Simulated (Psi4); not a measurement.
C2H6Cd, charge +1, doublet, geometry from GFN2-xTB (such geometries of metal compounds can be far from the true shape) (a state made from the parent by changing its charge; the spin is typed, not shown lowest) (core potentials on Cd).

Here is a job for Psi4.
```
memory 2 GB

molecule {
1 2
  Cd   -0.00037268    0.00343970    0.00023157
  C     1.73182186    0.27276271   -1.39398400
  H     2.38256325   -0.58009537   -1.20848620
  H     2.17886356    1.22547614   -1.11533101
  H     1.29760715    0.27539917   -2.39231866
  C    -1.72996139   -0.28993399    1.39282796
  H    -2.18648018   -1.22965941    1.08664593
  H    -2.37381884    0.57386956    1.23647050
  H    -1.29200896   -0.32706786    2.38884011
}

set basis def2-svpd
set reference uks

energy('wb97x')
print_variables()
```

Q: What does this run give for the number of basis functions, nuclear repulsion energy, total energy, <S^2>?

A: 
number of basis functions: 122
nuclear repulsion energy: 108.2208 Eh
total energy: -247.0778 Eh
<S^2>: 0.752

These values belong to the state on which the SCF converged, which isn't shown to be the lowest.

Q: Roughly what does it cost on one core?

A: roughly 29 core-seconds.
